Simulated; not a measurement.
Program: an electronic-structure code.

The input (input.yaml):

```yaml
crystal:
  periodic: [false, false, false]
  atoms:
    - { symbol: Al, position_ang: [-0.768138, 0.268735, 0.63206] }
    - { symbol: H, position_ang: [-0.717366, 1.830392, 0.885431] }
    - { symbol: Cl, position_ang: [-2.348894, -0.480316, -0.596857] }
    - { symbol: Cl, position_ang: [-0.195198, -1.011459, 2.245542] }
    - { symbol: H, position_ang: [1.301553, 0.754448, -0.882964] }
    - { symbol: "N", position_ang: [0.80081, -0.094459, -0.624239] }
    - { symbol: H, position_ang: [0.464387, -0.536994, -1.479521] }
    - { symbol: H, position_ang: [1.462845, -0.730348, -0.179454] }
basis:
  gaussian: { orbitals: "6-31G*" }
hamiltonian:
  xc: pbe0
  dispersion: d4
neb:
  order_check: false
  images: 9
  f_tol: 0.05
  max_iterations: 8
  final_atoms:
    - { symbol: Al, position_ang: [-0.54056977, -0.55695641, 0.31030402] }
    - { symbol: H, position_ang: [-0.29565381, 2.23248054, 0.61685517] }
    - { symbol: Cl, position_ang: [-2.43886844, -0.15888582, -0.4727726] }
    - { symbol: Cl, position_ang: [-0.28231203, -0.65952398, 2.38346479] }
    - { symbol: H, position_ang: [0.2682124, 2.06119545, 0.15872596] }
    - { symbol: "N", position_ang: [0.80833336, -0.88884561, -0.76653644] }
    - { symbol: H, position_ang: [0.74224211, -0.89912977, -1.7745045] }
  initial_path: idpp
```

Run as:

```bash
$ dft run input.yaml --threads 2 --pin off --max-ram 3072MiB --backend cpu --events-out ev --progress --plain --runs-dir out
```

Problem. What does the program answer?

Solution. The program refused the input.

```
Error: invalid value for `neb.final_atoms`: lists 7 atoms but crystal.atoms has 8 — the final endpoint must contain the same atoms in the same order
```

Time and hardware: the PBE0-D4/6-31G* path search behind this (8 atoms in its input) lasted 0.03 s of wall time on 2 threads of Arm Neoverse V1. The host was shared, and the program was a development build.
